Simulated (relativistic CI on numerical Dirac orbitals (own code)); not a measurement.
## Line list: Electric-dipole lines, Mc40+

Method of calculation: Dirac-Coulomb-Breit CI, separate exchange-only KLI orbitals for each configuration, model QED (radiative potential, 1s self-energy scaled to tabulated hydrogen-like ionisation energies up to Z = 110 and extrapolated), unscaled Slater integrals (own radial code, finite nucleus).

Configuration list (outside the closed core [Kr] 4d10): 4f¹⁴5s²5p⁶5d⁷, 4f¹⁴5s²5p⁶5d⁶5f, 4f¹⁴5s²5p⁵5d⁸, 4f¹⁴5s²5p⁶5d⁶5g, 4f¹⁴5s²5p⁶5d⁶6s, 4f¹⁴5s²5p⁵5d⁷5f, 4f¹⁴5s5p⁶5d⁸, 4f¹⁴5s²5p⁶5d⁵5f6s, 4f¹⁴5s²5p⁶5d⁶6p, 4f¹⁴5s²5p⁵5d⁷5g, 4f¹⁴5s5p⁶5d⁷5f, 4f¹⁴5s²5p⁶5d⁵6s6p, 4f¹⁴5s²5p⁵5d⁷6s, 4f¹³5s²5p⁶5d⁸, 4f¹⁴5s²5p⁶5d⁵6s², 4f¹⁴5s²5p⁶5d⁴5f6s², 4f¹⁴5s²5p⁶5d⁴5g6s², 4f¹⁴5s²5p⁵5d⁵5f6s², 4f¹⁴5p⁶5d⁹, 4f¹⁴5p⁵5d¹⁰, 4f¹⁴5p⁵5d⁹5f. Double excitations out of closed p, d and f shells are left out; levels of such configurations are missing from the list, as are those of other unlisted configurations, and high levels can miss mixing partners. These lack a partner that the ground configuration has and come out too high: 4f¹⁴5s²5p⁵5d⁷5g, 4f¹⁴5s²5p⁵5d⁷6s, 4f¹³5s²5p⁶5d⁸.

```
λ vac (Å)                     Lower                          Upper   A (s⁻¹)  E lower (cm⁻¹)  E upper (cm⁻¹)
   41.191   4f¹⁴5s²5p⁶5d⁷ ⁴F9/2 [5]  4f¹⁴5s²5p⁶5d⁶5f ²H°11/2 [364]  4.80e+12          374399         2802128
   41.223   4f¹⁴5s²5p⁶5d⁷ ⁴F7/2 [4]   4f¹⁴5s²5p⁶5d⁶5f ²G°9/2 [354]  2.45e+12          355333         2781149
   41.271   4f¹⁴5s²5p⁶5d⁷ ⁴P3/2 [6]   4f¹⁴5s²5p⁶5d⁶5f ²D°3/2 [367]  5.36e+12          383809         2806844
   41.272   4f¹⁴5s²5p⁶5d⁷ ⁴F9/2 [1]   4f¹⁴5s²5p⁶5d⁶5f ⁴D°7/2 [194]  9.18e+12               0         2422978
   41.272   4f¹⁴5s²5p⁶5d⁷ ²D5/2 [3]   4f¹⁴5s²5p⁶5d⁶5f ²P°3/2 [209]  8.47e+12           62329         2485296
   41.284   4f¹⁴5s²5p⁶5d⁷ ⁴F9/2 [1]   4f¹⁴5s²5p⁶5d⁶5f ⁴F°9/2 [193]  9.70e+12               0         2422222
   41.297   4f¹⁴5s²5p⁶5d⁷ ⁴F7/2 [4]   4f¹⁴5s²5p⁶5d⁶5f ²G°7/2 [353]  5.62e+12          355333         2776844
   41.302  4f¹⁴5s²5p⁶5d⁷ ²F5/2 [11]   4f¹⁴5s²5p⁶5d⁶5f ²G°7/2 [377]  3.53e+12          427041         2848230
   41.312   4f¹⁴5s²5p⁶5d⁷ ²P3/2 [2]   4f¹⁴5s²5p⁶5d⁶5f ²F°5/2 [198]  7.13e+12           35955         2456587
   41.316   4f¹⁴5s²5p⁶5d⁷ ⁴F9/2 [1]  4f¹⁴5s²5p⁶5d⁶5f ⁴G°11/2 [192]  9.89e+12               0         2420357
   41.327   4f¹⁴5s²5p⁶5d⁷ ²D5/2 [3]   4f¹⁴5s²5p⁶5d⁶5f ²D°5/2 [206]  9.37e+12           62329         2482053
   41.330  4f¹⁴5s²5p⁶5d⁷ ²H11/2 [9]  4f¹⁴5s²5p⁶5d⁶5f ²I°13/2 [369]  1.08e+13          398658         2818187
   41.337   4f¹⁴5s²5p⁶5d⁷ ²P3/2 [2]   4f¹⁴5s²5p⁶5d⁶5f ²P°1/2 [197]  8.83e+12           35955         2455121
   41.358   4f¹⁴5s²5p⁶5d⁷ ²D5/2 [3]   4f¹⁴5s²5p⁶5d⁶5f ²F°7/2 [204]  9.65e+12           62329         2480265
   41.363   4f¹⁴5s²5p⁶5d⁷ ⁴P5/2 [7]   4f¹⁴5s²5p⁶5d⁶5f ⁴S°3/2 [366]  7.47e+12          388319         2805958
   41.367   4f¹⁴5s²5p⁶5d⁷ ⁴F9/2 [5]   4f¹⁴5s²5p⁶5d⁶5f ²H°9/2 [360]  2.67e+12          374399         2791787
   41.380  4f¹⁴5s²5p⁶5d⁷ ²D3/2 [12]   4f¹⁴5s²5p⁶5d⁶5f ²F°5/2 [385]  9.97e+12          485731         2902342
   41.394   4f¹⁴5s²5p⁶5d⁷ ²P3/2 [2]   4f¹⁴5s²5p⁶5d⁶5f ²P°3/2 [196]  7.95e+12           35955         2451764
   41.403  4f¹⁴5s²5p⁶5d⁷ ²F7/2 [10]   4f¹⁴5s²5p⁶5d⁶5f ²G°9/2 [373]  9.91e+12          419012         2834300
   41.448   4f¹⁴5s²5p⁶5d⁷ ⁴P5/2 [7]   4f¹⁴5s²5p⁶5d⁶5f ⁴P°5/2 [363]  5.97e+12          388319         2800960
   41.550   4f¹⁴5s²5p⁶5d⁷ ⁴F9/2 [5]   4f¹⁴5s²5p⁶5d⁶5f ²G°9/2 [354]  3.28e+12          374399         2781149
   41.606  4f¹⁴5s²5p⁶5d⁷ ²H11/2 [9]  4f¹⁴5s²5p⁶5d⁶5f ²H°11/2 [364]  5.08e+12          398658         2802128
   41.695   4f¹⁴5s²5p⁶5d⁷ ⁴F7/2 [4]   4f¹⁴5s²5p⁶5d⁶5f ⁴G°9/2 [340]  5.02e+12          355333         2753723
   41.765  4f¹⁴5s²5p⁶5d⁷ ²F5/2 [11]   4f¹⁴5s²5p⁶5d⁶5f ²F°5/2 [370]  4.34e+12          427041         2821405
   41.842   4f¹⁴5s²5p⁶5d⁷ ⁴F9/2 [5]  4f¹⁴5s²5p⁶5d⁶5f ²H°11/2 [347]  5.13e+12          374399         2764341
   41.849   4f¹⁴5s²5p⁶5d⁷ ⁴P3/2 [6]   4f¹⁴5s²5p⁶5d⁶5f ²D°5/2 [352]  3.49e+12          383809         2773332
   41.955  4f¹⁴5s²5p⁶5d⁷ ²F7/2 [10]   4f¹⁴5s²5p⁶5d⁶5f ²F°7/2 [365]  5.34e+12          419012         2802538
   41.980   4f¹⁴5s²5p⁶5d⁷ ⁴F9/2 [5]   4f¹⁴5s²5p⁶5d⁶5f ⁴D°7/2 [342]  3.39e+12          374399         2756511
   42.226   4f¹⁴5s²5p⁶5d⁷ ⁴P5/2 [7]   4f¹⁴5s²5p⁶5d⁶5f ⁴D°7/2 [342]  3.29e+12          388319         2756511
   42.271  4f¹⁴5s²5p⁶5d⁷ ²H11/2 [9]  4f¹⁴5s²5p⁶5d⁶5f ²H°11/2 [347]  3.48e+12          398658         2764341
```

Terms are leading LS components. Brackets give the number of a level in order of energy, since labels repeat. The list gives strong lines, with weight on those to low levels, without lines whose two gauges differ by over a factor of 2.5, among the lowest 400 of 8765 levels, so that lines to higher ones, which can be the strongest, are missing. Levels whose partners in the same complex of configurations lie outside the list can be far off, and so can their lines. Rates are taken at the computed energies, electric ones in the length gauge.

At this charge energies of transitions that change n are usually good to better than 1 %, and those within a shell (Δn = 0) to a few per cent. Terms inside the open d or f shell come out 10 to 20 % too wide with unscaled integrals.

LS names give the leading component of a level, which can be under half, so a name can repeat, a term be missing and a line seem to break the LS rules.

The run behind this took 6.6 s (wall time) on one thread of AMD EPYC 9R45 (Zen 5). The host was shared, so the time is rough.
